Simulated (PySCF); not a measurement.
## At: excitation energy

At [Xe] 4f14 5d10 6s2 6p5 (2P) → At [Xe] 4f14 5d10 6s1 6p5 6d1 (high-spin determinant), as a difference of total energies. Computed with PySCF 2.14 in aug-cc-pwCVTZ-PP with ECP60MDF, with a scalar-relativistic core potential. Correlated levels: valence: 5s2 5p6 5d10 frozen; valence and next inner shell: nothing frozen outside the core potential. The calculations carry no spin-orbit coupling.

| method | excitation energy (eV) |
| --- | --- |
| UHF | 21.868 |
| LDA | 21.590 |
| PBE | 21.196 |
| wB97X-V | 22.170 |
| LC-wPBE | 22.161 |
| M06-L | 21.460 |
| M06 | 21.411 |
| MP2 (valence) | 21.301 |
| SCS-MP2 (valence) | 21.240 |
| MP2 (valence and next inner shell) | 21.486 |
| SCS-MP2 (valence and next inner shell) | 21.338 |

Estimate what r2SCAN gives.

21.535 eV, closest to MP2 (valence and next inner shell) among the rows shown.

Estimate what PBE0 gives.

21.572 eV, closest to LDA among the rows shown.

The upper state lies above the first ionisation limit, where it may autoionise and the basis confines it.

The promoted electron is Rydberg-like, and one or two diffuse shells describe it only roughly, which tends to raise the upper state.

In the upper state the promoted electron has a positive orbital energy at LDA, PBE, r2SCAN, M06-L, so the basis confines it.

One determinant can mix LS terms or lose the atom's symmetry, so its energy needn't be that of a pure term.
